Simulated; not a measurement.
C3H7BO can be A, `B/C(O)=C/C`, or B, `BCC1CO1`.

Computed with an electronic-structure code on PBE0-D4/def2-TZVP structures; ΔE is electronic, products minus reactants. CBS: MP2 limit from def2 TZ/QZ plus the TZ coupled-cluster correction, frozen cores. Functionals use def2-TZVPP. B3LYP here is the variant with VWN-RPA as its local correlation; programs differ in this. One conformer a species, not always the lowest.

A:

```xyz
12

B     1.3137    1.4775    0.5044
C     0.6226    0.2184   -0.0028
O     1.3142   -0.7837   -0.6333
C    -0.7095    0.0689    0.1641
C    -1.5122   -1.0962   -0.2767
H     0.6717    2.3241    1.0480
H     2.4979    1.6217    0.3602
H     2.2386   -0.5273   -0.6712
H    -1.2205    0.8823    0.6667
H    -0.8945   -1.8501   -0.7625
H    -2.0249   -1.5547    0.5758
H    -2.2972   -0.7808   -0.9727
```

B:

```xyz
12

B    -0.249    1.523   -1.286
C    -0.369    0.728    0.044
C     0.528   -0.464    0.197
C     0.160   -1.633    0.988
O     0.085   -1.659   -0.430
H    -1.102    2.302   -1.597
H     0.722    1.422   -1.980
H    -0.094    1.486    0.802
H    -1.406    0.468    0.282
H     1.591   -0.268    0.054
H     0.931   -2.263    1.424
H    -0.799   -1.642    1.502
```

Question: Which is lower in electronic energy at CCSD(T)/CBS, and by how much? (Estimate.)

Answer: The calculation gave: A, by 23.1 kcal/mol.

Question: Give E(B) − E(A) in kcal/mol with CCSD/def2-TZVPP, B3LYP, MP2/def2-TZVPP, B3LYP-D4, PBE-D4, CCSD(T)/def2-TZVPP, HF/def2-TZVPP. (Best estimate.)

Answer: Computed: CCSD/def2-TZVPP 21.6, B3LYP 25.3, MP2/def2-TZVPP 21.4, B3LYP-D4 25.6, PBE-D4 23.4, CCSD(T)/def2-TZVPP 22.5, HF/def2-TZVPP 22.7. None reverses the order clearly.

Largest T1 diagnostic: 0.012.

From PBE to PBE0 (25 % exact exchange), in def2-TZVPP and without D4, E(B) − E(A) moves by −1.8 kcal/mol.

Wall-clock times of runs on species here (12 atoms): PBE-D4/def2-TZVPP single point (2 runs), 2.5 to 2.8 s each; PBE0-D4/def2-TZVPP single point (2 runs), 2.6 to 2.7 s each; B3LYP-D4/def2-TZVPP single point (2 runs), 4 to 4.4 s each; PBE0-D4/def2-TZVP relaxation (2 runs), 28 to 96 s each; CCSD(T)/def2-TZVPP single point (2 runs), 2.5 to 2.7 min each. They ran on 4 threads of Arm Neoverse V1. The hosts were shared, and the program was a development build.
